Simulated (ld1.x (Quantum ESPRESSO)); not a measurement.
# Building the RRKJ potential for Zn (LDA (PZ), scalar-relativistic).

| Quantity | Value |
| --- | --- |
| Element | zinc (Zn) |
| Generator | ld1.x (Quantum ESPRESSO) 7.5 |
| Type | norm-conserving RRKJ (Kleinman–Bylander form) |
| Functional | LDA (PZ) |
| Relativity | scalar-relativistic |
| Frozen core | [Ar] |
| Valence charge | 12 |
| Reference configuration | 3d9 4s0 4p0 (charge +3) |
| Partial waves | 4s (bound, empty): rc 1.90 bohr; 4p (bound, empty): rc 2.05 bohr; 3d (bound): rc 0.65 bohr |
| Local potential | the d channel |
| Core correction | a·sin(br)/r model core inside 0.50 bohr |

All-electron outer shells of the reference configuration (LDA (PZ), scalar-relativistic, ld1.x):

| shell | level (eV) | outermost node (bohr) | outermost maximum (bohr) |
| --- | --- | --- | --- |
| 3p | -124.98 | 0.25 | 0.59 |
| 3d | -51.06 | – | 0.56 |
| 4s | -35.67 | 0.83 | 1.75 |
| 4p | -26.61 | 0.89 | 2.01 |

Task: Does this generation succeed?

Result: No. ld1.x (Quantum ESPRESSO) 7.5 stopped with "compute_phi: phi has nodes before r_c": the RRKJ expansion in Bessel functions gave a pseudo-wave with a node inside its radius. Before that it printed "This function has    1 nodes for 0 < r <    1.913".

Time and hardware: the run behind this lasted 0.1 s of wall time on one thread (processor not recorded).
